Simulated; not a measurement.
Gd2+, 62 electrons, occupied as [Xe] 4f7 5d1. Calculated with a radial shooting solver on a logarithmic mesh with Libxc functionals: Dirac Kohn-Sham, PBEsol, spin-unpolarised, spherical densities, point nucleus; open shells are shared between the two j in proportion to 2j + 1; speed of light set to 274.072 atomic units (2 times the physical value, a model run).

Unscreened Slater integrals over Kohn-Sham orbitals (cm^-1). Large and small components are both included.

| integral | value |
|---|---|
| F0(5d5/2,5d5/2) | 85555 |
| F2(5d5/2,5d5/2) | 44314 |
| F4(5d5/2,5d5/2) | 29127 |
| F0(5d5/2,5d3/2) | 85768 |
| F2(5d5/2,5d3/2) | 44423 |
| G2(5d5/2,5d3/2) | 44421 |
| G4(5d5/2,5d3/2) | 29197 |
| F0(5d5/2,4f7/2) | 109970 |
| F2(5d5/2,4f7/2) | 26773 |
| F4(5d5/2,4f7/2) | 12980 |
| G1(5d5/2,4f7/2) | 12594 |
| G3(5d5/2,4f7/2) | 10111 |
| G5(5d5/2,4f7/2) | 7675.7 |
| F0(5d5/2,4f5/2) | 110010 |
| F2(5d5/2,4f5/2) | 26695 |
| F4(5d5/2,4f5/2) | 12923 |
| G1(5d5/2,4f5/2) | 12485 |
| G3(5d5/2,4f5/2) | 10042 |
| G5(5d5/2,4f5/2) | 7627.8 |
| F0(5d3/2,5d3/2) | 85983 |
| F2(5d3/2,5d3/2) | 44535 |
| F0(5d3/2,4f7/2) | 110470 |
| F2(5d3/2,4f7/2) | 27035 |
| G3(5d3/2,4f7/2) | 10252 |
| G5(5d3/2,4f7/2) | 7778.8 |
| F0(5d3/2,4f5/2) | 110510 |
| F2(5d3/2,4f5/2) | 26956 |
| G1(5d3/2,4f5/2) | 12688 |
| G3(5d3/2,4f5/2) | 10186 |
| F0(4f7/2,4f7/2) | 245490 |
| F2(4f7/2,4f7/2) | 115760 |
| F4(4f7/2,4f7/2) | 72448 |
| F6(4f7/2,4f7/2) | 52069 |
| F0(4f7/2,4f5/2) | 245870 |
| F2(4f7/2,4f5/2) | 115960 |
| F4(4f7/2,4f5/2) | 72573 |
| G2(4f7/2,4f5/2) | 115890 |
| G4(4f7/2,4f5/2) | 72534 |
| G6(4f7/2,4f5/2) | 52132 |
| F0(4f5/2,4f5/2) | 246250 |
| F2(4f5/2,4f5/2) | 116150 |
| F4(4f5/2,4f5/2) | 72699 |

Timing: the run behind this took 0.26 s of wall time on one thread (processor not recorded).
